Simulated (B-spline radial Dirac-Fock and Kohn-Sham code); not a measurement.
# X-ray scattering factor of Pd⁸⁺

System: the Pd⁸⁺ ion in the configuration [Kr] 4d2.

The computed values come from a radial atomic solver: Dirac-Fock orbitals of the configuration average with a finite nucleus. f₀ is the Fourier transform of the spherical electron density, S the Waller-Hartree incoherent function, and s = sin θ/λ.

| s (Å⁻¹) | f₀ | S |
| --- | --- | --- |
| 0 | 38.000 | 0.000 |
| 0.05 | 37.746 | 0.253 |
| 0.06 | 37.636 | 0.362 |
| 0.08 | 37.357 | 0.633 |
| 0.1 | 37.007 | 0.971 |
| 0.12 | 36.588 | 1.367 |
| 0.16 | 35.570 | 2.298 |
| 0.2 | 34.355 | 3.356 |
| 0.25 | 32.645 | 4.763 |
| 0.31 | 30.456 | 6.458 |
| 0.4 | 27.220 | 8.864 |
| 0.5 | 24.049 | 11.291 |
| 0.63 | 20.801 | 14.054 |
| 0.8 | 17.686 | 16.979 |
| 1.01 | 14.663 | 19.779 |
| 1.28 | 11.378 | 22.713 |
| 1.61 | 8.417 | 25.623 |
| 2.04 | 6.313 | 28.463 |
| 2.58 | 5.117 | 30.914 |
| 3.26 | 4.100 | 32.960 |
| 4.12 | 2.954 | 34.585 |
| 5.21 | 1.972 | 35.730 |
| 6.58 | 1.396 | 36.481 |

f₀ starts at the number of electrons, 38, and has fallen to half at s ≈ 0.73 Å⁻¹. The sum of ⟨r²⟩ over the electrons is 13.89 bohr².
